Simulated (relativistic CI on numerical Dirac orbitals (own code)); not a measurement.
**Rn²⁶⁺: computed level list**

Calculated at this level of theory: Dirac-Coulomb-Breit CI, orbitals from a KLI potential per configuration, QED by a radiative potential, unscaled Slater integrals (own radial code, finite nucleus).

Configuration list (outside the closed core [Ar] 3d10 4s2): 4p6.4d10.4f14, 4p6.4d10.4f13.5s, 4p6.4d10.4f12.5s2, 4p6.4d10.4f13.5p, 4p6.4d10.4f12.5s.5p, 4p6.4d10.4f12.5p2, 4p6.4d10.4f12.5s.5d, 4p6.4d10.4f13.5d, 4p6.4d10.4f12.5p.5d, 4p6.4d9.4f13.5s2, 4p6.4d9.4f14.5s, 4p6.4d10.4f13.5f, 4p6.4d10.4f13.6s, 4p6.4d9.4f13.5s.5p, 4p6.4d10.4f12.5d2, 4p6.4d10.4f13.6p, 4p6.4d9.4f14.5p, 4p6.4d9.4f13.5p2, 4p6.4d10.4f13.5g, 4p6.4d9.4f13.5s.5d, 4p6.4d10.4f13.6d, 4p6.4d9.4f13.5p.5d, 4p6.4d10.4f13.6f, 4p5.4d10.4f13.5s2, 4p6.4d10.4f13.7s, 4p6.4d8.4f14.5s2, 4p6.4d9.4f14.5d, 4p6.4d10.4f13.7p, 4p5.4d10.4f13.5s.5p, 4p6.4d8.4f14.5s.5p, 4p6.4d9.4f13.5d2, 4p5.4d10.4f14.5s, 4p6.4d9.4f14.5f, 4p5.4d10.4f13.5p2, 4p6.4d8.4f14.5p2, 4p5.4d10.4f13.5s.5d. Levels of other configurations are missing.

```csv
No.,Configuration,Term,J,E (cm⁻¹),%,Next component (%)
41,4p6.4d10.4f12.5s.5p,3G°,4,1893859,23,16 5G°
42,4f12(3F).5s<4F>.5p,5G°,3,1896505,38,21 5F°
43,4f12(1D).5s<2D>.5p,3D°,1,1902795,47,21 5F°
44,4f12(1D).5s<2D>.5p,3F°,2,1908011,24,19 3P°
45,4f12(1D).5s<2D>.5p,3D°,3,1909941,25,24 3F°
46,4p6.4d10.4f12.5s.5p,3G°,5,1915793,21,21 5G°
47,4f12(3H).5s<4H>.5p,5I°,6,1917795,30,24 3I°
48,4p6.4d10.4f12.5s.5p,3G°,4,1923160,23,20 5H°
49,4f12(3F).5s<4F>.5p,5F°,2,1924126,28,21 5D°
50,4f12(3H).5s<4H>.5p,5I°,4,1928324,23,19 3F°
51,4f12(1G).5s<2G>.5p,3G°,5,1930560,25,23 3H°
52,4f12(3P).5s<4P>.5p,5D°,0,1931217,51,45 3P°
53,4f12(3H).5s<4H>.5p,3G°,3,1934201,26,18 3D°
54,4f12(3F).5s<4F>.5p,5G°,4,1934580,32,24 3F°
55,4f12(3F).5s<2F>.5p,3G°,3,1934967,30,22 3F°
56,4f12(3F).5s<2F>.5p,3F°,2,1943743,32,24 1D°
57,4f12(1I).5s<2I>.5p,3K°,6,1948980,43,27 3I°
58,4f12(3P).5s<4P>.5p,5D°,1,1949800,52,27 5P°
59,4f12(1G).5s<2G>.5p,3H°,4,1950709,38,26 5I°
60,4f12(1S).5s<2S>.5p,3P°,1,1962983,31,22 5P°
61,4f12(3F).5s<4F>.5p,5G°,2,1966646,23,18 3D°
62,4f12(3P).5s<4P>.5p,3D°,3,1967250,23,21 5D°
63,4f12(3P).5s<2P>.5p,3P°,1,1973191,30,18 3S°
64,4f12(1I).5s<2I>.5p,3H°,6,1977114,44,34 3K°
65,4f12(1I).5s<2I>.5p,3K°,7,1982066,47,28 3I°
66,4f12(3H).5s<2H>.5p,3I°,5,1982927,35,26 3H°
67,4f12(1I).5s<2I>.5p,3I°,5,1987150,37,32 3H°
68,4p6.4d10.4f12.5s.5p,3H°,4,1987333,21,21 3G°
69,4f12(3P).5s<4P>.5p,5D°,2,1988533,31,25 3D°
70,4f12(3H).5s<4H>.5p,3G°,3,1989495,39,27 5H°
71,4f12(3P).5s<2P>.5p,3D°,1,1994072,61,15 1P°
72,4f12(3P).5s<2P>.5p,3P°,0,1994618,52,25 5D°
73,4f12(3P).5s<4P>.5p,3P°,2,1995218,27,26 3D°
74,4f12(1D).5s<2D>.5p,3F°,3,2018979,27,22 3D°
75,4f12(1D).5s<2D>.5p,3D°,1,2025478,38,26 3P°
76,4f12(1D).5s<2D>.5p,3P°,2,2026319,22,21 1D°
77,4f12(1S).5s<2S>.5p,3P°,0,2074753,85,11 5D°
78,4f12(1S).5s<2S>.5p,3P°,1,2107611,60,19 1P°
79,4f12(3H).5s<4H>.5p,5I°,8,2201968,97,3 3K°
80,4f12(3F).5s<4F>.5p,5G°,6,2217990,48,34 3H°
81,4p6.4d10.4f12.5s.5p,3G°,5,2221310,30,25 5F°
82,4f12(3H).5s<4H>.5p,5H°,7,2222565,56,27 3I°
83,4f12(3H).5s<2H>.5p,3G°,4,2224719,46,29 1G°
84,4p6.4d10.4f13.5d,3P°,2,2224987,72,22 3D°
85,4f12(3F).5s<2F>.5p,3F°,4,2230332,35,25 3G°
86,4f12(1G).5s<2G>.5p,3G°,5,2230892,36,19 5G°
87,4f12(3F).5s<4F>.5p,5G°,6,2235236,36,36 3H°
88,4f12(1G).5s<2G>.5p,3F°,3,2235652,35,20 3D°
89,4f12(1G).5s<2G>.5p,3F°,2,2238035,49,17 3D°
90,4p6.4d10.4f13.5d,3H°,5,2239855,51,40 1H°
91,4p6.4d10.4f13.5d,3D°,3,2249540,42,41 3F°
92,4p6.4d10.4f13.5d,3G°,4,2255505,43,27 3F°
93,4f12(1D).5s<2D>.5p,3D°,3,2259473,34,18 5F°
94,4f12(3F).5s<4F>.5p,5D°,2,2261455,26,25 3P°
95,4f12(3H).5s<4H>.5p,5I°,7,2265013,55,45 3I°
96,4f12(3H).5s<4H>.5p,5G°,4,2265970,27,25 5F°
97,4f12(3H).5s<4H>.5p,5G°,3,2266836,45,35 3G°
98,4f12(3F).5s<4F>.5p,5D°,1,2271745,41,31 3P°
99,4f12(3F).5s<4F>.5p,5G°,5,2274225,26,23 5H°
100,4f12(1D).5s<2D>.5p,3F°,4,2274278,31,17 5G°
101,4p6.4d10.4f12.5s.5p,3H°,6,2277522,30,28 5I°
102,4f12(3F).5s<4F>.5p,5D°,0,2277856,52,44 3P°
103,4f12(3H).5s<4H>.5p,3G°,5,2284058,44,23 3H°
104,4f12(3H).5s<4H>.5p,5G°,2,2285183,51,18 1D°
105,4f12(3F).5s<4F>.5p,5D°,3,2285776,22,22 3G°
106,4f12(1G).5s<2G>.5p,3H°,6,2285961,32,21 1I°
107,4f12(3H).5s<2H>.5p,3H°,4,2286592,25,20 3G°
108,4p6.4d10.4f13.5d,3P°,1,2290672,64,33 3D°
109,4f12(3F).5s<2F>.5p,1F°,3,2291127,25,25 3G°
110,4f12(3H).5s<4H>.5p,3G°,5,2292206,35,24 5G°
```

Energies count from the lowest computed level; ° marks odd parity. Percentages are summed over parent terms; the parents shown are those of the largest component, closed shells are left out there, and <> holds an intermediate term.

The mean weight of the leading LS term, summed over parents, in these 70 levels is 38 %, and that of the leading jj configuration (from the same eigenvectors) 86 %, so jj coupling describes them better and the LS labels are nominal.

At this charge transitions that keep the count of f electrons are usually good to a few per cent. Terms inside the open d or f shell come out 10 to 20 % too wide with unscaled integrals. Levels that differ in their count of f electrons can be misplaced by several ten thousand cm⁻¹, since the correlation energy of f electrons is missing or only estimated; rates across such gaps can be off by orders of magnitude.

LS names give the leading component of a level, which can be under half, so a name can repeat, a term be missing and a line seem to break the LS rules.

Time and hardware: the run behind this needed 6.7 s of wall time on one thread (processor not recorded).
